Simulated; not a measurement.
Db III, configuration [Rn] 5f14 6d2 7s1 (the NIST ground configuration).

Calculated with a radial shooting solver on a logarithmic mesh with Libxc functionals: scalar-relativistic Kohn-Sham, PBE, spin-polarised, spherical densities, finite nucleus; open shells are filled with parallel spins first (spin-orbit coupling, left out, can overturn this in heavy ions); Fermi nuclear charge, rms radius 5.96 fm (estimated from 0.836 A^(1/3) + 0.57 fm); hard spherical wall at 3 bohr.

Energy parts (hartree):
part                        energy
total                  -39445.9736
kinetic                 49656.8784
electron-nucleus      -102823.1367
Hartree                 14323.8460
exchange-correlation     -603.5613

Orbitals (lengths in bohr, moments of r in powers of bohr; <r^-3> diverges for s and p1/2):
\begin{tabular}{lrrrrr}
orbital & occ. & eigenvalue (hartree) & <r^-3> & <r> & <r^4> \\ \hline
1s up & 1 & -5939.970 & - & 0.01105 & 9.317e-08 \\
1s down & 1 & -5939.969 & - & 0.01105 & 9.317e-08 \\
2s up & 1 & -1172.506 & - & 0.04635 & 0.00001185 \\
2s down & 1 & -1172.502 & - & 0.04635 & 0.00001185 \\
2p up & 3 & -919.0701 & 85360 & 0.04520 & 0.00001275 \\
2p down & 3 & -919.0670 & 85360 & 0.04520 & 0.00001275 \\
3s up & 1 & -308.3630 & - & 0.1202 & 0.0004179 \\
3s down & 1 & -308.3616 & - & 0.1202 & 0.0004179 \\
3p up & 3 & -239.9964 & 21840 & 0.1279 & 0.0005656 \\
3p down & 3 & -239.9949 & 21840 & 0.1279 & 0.0005656 \\
3d up & 5 & -192.5684 & 2102 & 0.1173 & 0.0004478 \\
3d down & 5 & -192.5660 & 2102 & 0.1173 & 0.0004478 \\
4s up & 1 & -84.73066 & - & 0.2572 & 0.007943 \\
4s down & 1 & -84.72752 & - & 0.2572 & 0.007943 \\
4p up & 3 & -62.53568 & 6148 & 0.2835 & 0.01204 \\
4p down & 3 & -62.53255 & 6148 & 0.2835 & 0.01204 \\
4d up & 5 & -44.45886 & 552.6 & 0.2927 & 0.01469 \\
4d down & 5 & -44.45522 & 552.6 & 0.2927 & 0.01469 \\
4f up & 7 & -26.78243 & 128.8 & 0.2806 & 0.01414 \\
4f down & 7 & -26.77905 & 128.8 & 0.2806 & 0.01414 \\
5s up & 1 & -20.49744 & - & 0.5156 & 0.1228 \\
5s down & 1 & -20.49064 & - & 0.5156 & 0.1228 \\
5p up & 3 & -13.27171 & 1655 & 0.5896 & 0.2156 \\
5p down & 3 & -13.26561 & 1654 & 0.5896 & 0.2155 \\
5d up & 5 & -6.92603 & 127.0 & 0.6754 & 0.4001 \\
5d down & 5 & -6.91921 & 127.1 & 0.6751 & 0.3986 \\
5f up & 7 & -1.14919 & 17.74 & 0.9029 & 1.682 \\
5f down & 7 & -1.13019 & 17.97 & 0.8949 & 1.601 \\
6s up & 1 & -3.39108 & - & 1.118 & 2.753 \\
6s down & 1 & -3.35867 & - & 1.112 & 2.681 \\
6p up & 3 & -1.69180 & 265.4 & 1.385 & 6.158 \\
6p down & 3 & -1.63027 & 274.0 & 1.372 & 5.961 \\
6d up & 2 & -0.24329 & 15.99 & 1.684 & 11.93 \\
6d down & 0 & -0.15169 & 16.54 & 1.674 & 11.74 \\
6f up & 0 & 1.19821 & 5.073 & 1.861 & 17.93 \\
6f down & 0 & 1.29722 & 4.946 & 1.866 & 18.00 \\
7s up & 1 & 0.06908 & - & 1.873 & 18.07 \\
7s down & 0 & 0.16805 & - & 1.877 & 18.16 \\
7p up & 0 & 1.03526 & 223.1 & 1.868 & 19.81 \\
7p down & 0 & 1.11694 & 218.0 & 1.880 & 20.06 \\
7d up & 0 & 2.41726 & 27.45 & 1.801 & 19.45 \\
7d down & 0 & 2.47952 & 27.22 & 1.809 & 19.66 \\
\end{tabular}

The highest occupied level is 7s up at 1.880 eV. The configuration is held as typed, so some empty levels lie below it. The spin density at the nucleus is 2363 e/bohr^3 (1s 7, 2s -2, 3s 3, 4s 2, 5s 3, 6s -88, 7s 2438). Summed over all electrons, <r^2> = 50.17 bohr^2, which gives a Langevin (diamagnetic) susceptibility term of -39.7 x 10^-6 cm^3/mol.

Cost: the run behind this took 0.35 s on one thread (processor not recorded).
